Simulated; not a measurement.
`F/C=C(/Cl)Br` + H₂ → `C=C(Cl)Br` + H–F at 400 K and 1 bar (hydrogenolysis of a C–F bond).

Program: an electronic-structure code. Geometries: PBE0-D4/def2-TZVP. ΔE: electronic, gas phase. CCSD(T)/CBS is the MP2 limit (def2-TZVPP, def2-QZVPP) plus CCSD(T) − MP2 in def2-TZVPP, frozen cores. This one scheme is used for every species. For Br outer-core shells are correlated without core-valence functions, which leaves a few kJ/mol of doubt a bond. Scalar relativity is left out up to krypton.

```csv
species,CCSD(T)/CBS energy (Eh),H − E (kJ/mol),S (J/(mol·K))
`F/C=C(/Cl)Br`,-3209.54498,93.1,349.5
H₂,-1.17544,38.0,139.0
`C=C(Cl)Br`,-3110.37015,109.0,326.4
H–F,-100.39570,36.5,182.2
```

H − E and S are ideal-gas, rigid-rotor, harmonic terms from PBE0-D4/def2-TZVP. For small species the MP2-based limit differs from directly extrapolated CCSD(T) by up to some mEh (0.8 for H₂); such offsets cancel only in part. 1 Eh = 2625.50 kJ/mol, R = 8.31446 J/(mol·K).

**Question.** By hand: ΔE, ΔH, ΔS and ΔG.

**Answer.** ΔE = (-3110.37015) + (-100.39570) − (-3209.54498) − (-1.17544) = -0.04543 Eh = -119.3 kJ/mol. Δ(H − E) = 109.0 + 36.5 − 93.1 − 38.0 = 14.4, so ΔH = -104.9 kJ/mol. ΔS = 326.4 + 182.2 − 349.5 − 139.0 = 20.1 J/(mol·K). ΔG = -104.9 − 400 × (20.1)/1000 = -112.9 kJ/mol.

**Question.** By hand: the equilibrium constant, and the temperature at which ΔG would vanish if ΔH and ΔS stayed fixed.

**Answer.** log₁₀ K = −ΔG/(RT ln 10) = 14.7. ΔH and −TΔS have one sign here, so there is no such temperature.

ΔH outweighs TΔS. A doubt of 5 kJ/mol in ΔE shifts log₁₀ K by 0.7 here. These are equilibria of isolated gas molecules and say nothing of rates. Largest T1 diagnostic: 0.010 (customary marks: 0.02 for closed shells, 0.045 for open ones).

Wall-clock times of runs on species here (2 to 6 atoms): CCSD(T)/def2-QZVPP single point (2 runs), 0.15 to 0.75 s each on 2 threads; CCSD(T)/def2-TZVPP single point (4 runs), 0.1 to 21 s each on 2 to 4 threads; PBE0-D4/def2-TZVP relaxation (4 runs), 0.15 to 13 s each on 2 to 4 threads; PBE0-D4/def2-TZVP vibrational analysis (4 runs), 0.15 to 54 s each on 2 to 4 threads. The processor was Intel Xeon 6975P-C (where recorded). Some hosts were shared, so the times are rough. The program was a development build.
